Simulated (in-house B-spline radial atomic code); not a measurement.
Inner levels of protactinium as electrons are removed. A shift is the extra binding of the orbital against the neutral atom ([Rn] 5f5/2(2) 6d3/2(1) 7s2). The density at the nucleus is averaged over the nuclear charge. Computed with an all-electron radial atomic-structure program (B-spline basis): Dirac-Hartree-Fock, jj configuration that fills j = l - 1/2 first, finite nuclei.

A number in brackets counts the electrons of a j subshell.

```csv
ion,configuration,shift of 2p1/2 (eV),shift of 4s1/2 (eV),shift of 3d5/2 (eV),radius of 2p1/2 (bohr),radius of 4s1/2 (bohr),radius of 3d5/2 (bohr),Σ<r²> (bohr²),change of density at nucleus (bohr⁻³)
Pa25+,[Kr] 4d10 4f14 5s2 5p1/2(2) 5p3/2(2),637.03,601.95,621.68,0.046661,0.32404,0.14229,8.0591,1083.65
Pa26+,[Kr] 4d10 4f14 5s2 5p1/2(2) 5p3/2(1),680.09,640.46,662.51,0.046659,0.3239,0.14226,7.4401,1495.58
Pa27+,[Kr] 4d10 4f14 5s2 5p1/2(2),723.81,679.45,703.92,0.046656,0.32376,0.14224,6.8376,1917.77
Pa28+,[Kr] 4d10 4f14 5s2 5p1/2(1),?,?,?,?,?,?,?,?
Pa29+,[Kr] 4d10 4f14 5s2,817.88,763.74,793.82,0.046654,0.32327,0.14217,5.8205,1295.7
Pa30+,[Kr] 4d10 4f14 5s1,866.53,806.2,840.08,0.046652,0.32343,0.14214,5.3493,-5216.52
Pa31+,[Kr] 4d10 4f14,915.82,849.08,886.9,0.04665,0.32327,0.14211,4.889,-11949.1
Pa32+,[Kr] 4d10 4f5/2(6) 4f7/2(7),986.04,911.49,957.08,0.046652,0.32221,0.14202,4.679,-11540.3
Pa33+,[Kr] 4d10 4f5/2(6) 4f7/2(6),1057.75,974.83,1028.65,0.046654,0.32113,0.14192,4.4776,-11112.1
Pa34+,[Kr] 4d10 4f5/2(6) 4f7/2(5),1130.95,1039.07,1101.6,0.046656,0.32003,0.14182,4.2842,-10664.1
Pa35+,[Kr] 4d10 4f5/2(6) 4f7/2(4),?,?,?,?,?,?,?,?
Pa36+,[Kr] 4d10 4f5/2(6) 4f7/2(3),1281.76,1170.24,1251.62,0.04666,0.31778,0.1416,3.9193,-9709.39
Pa37+,[Kr] 4d10 4f5/2(6) 4f7/2(2),1359.37,1237.14,1328.66,0.046662,0.31664,0.14149,3.7471,-9202.72
Pa38+,[Kr] 4d10 4f5/2(6) 4f7/2(1),?,?,?,?,?,?,?,?
Pa39+,[Kr] 4d10 4f5/2(6),1518.97,1373.5,1486.73,0.046666,0.3143,0.14123,3.421,-8130.72
Pa40+,[Kr] 4d10 4f5/2(5),1602.05,1443.34,1570.55,0.046668,0.31309,0.14114,3.269,-7540.62
```

(1) Fill in the row of Pa28+.

(2) Fill in the row of Pa35+.

(3) Fill in the row of Pa38+.

Results:

(1) shift of 2p1/2 (eV): 770.49; shift of 4s1/2 (eV): 721.35; shift of 3d5/2 (eV): 748.56; radius of 2p1/2 (bohr): 0.046655; radius of 4s1/2 (bohr): 0.32352; radius of 3d5/2 (bohr): 0.14221; Σ<r²> (bohr²): 6.3223; change of density at nucleus (bohr⁻³): 1615.61.

(2) shift of 2p1/2 (eV): 1205.62; shift of 4s1/2 (eV): 1104.22; shift of 3d5/2 (eV): 1175.93; radius of 2p1/2 (bohr): 0.046658; radius of 4s1/2 (bohr): 0.31891; radius of 3d5/2 (bohr): 0.14172; Σ<r²> (bohr²): 4.0982; change of density at nucleus (bohr⁻³): -10196.7.

(3) shift of 2p1/2 (eV): 1438.44; shift of 4s1/2 (eV): 1304.89; shift of 3d5/2 (eV): 1407.03; radius of 2p1/2 (bohr): 0.046664; radius of 4s1/2 (bohr): 0.31548; radius of 3d5/2 (bohr): 0.14136; Σ<r²> (bohr²): 3.5811; change of density at nucleus (bohr⁻³): -8676.41.

Timing: 17 timed runs behind this took 0.47 to 1.9 s of wall time each (median 0.86 s), on one thread (processor not recorded).
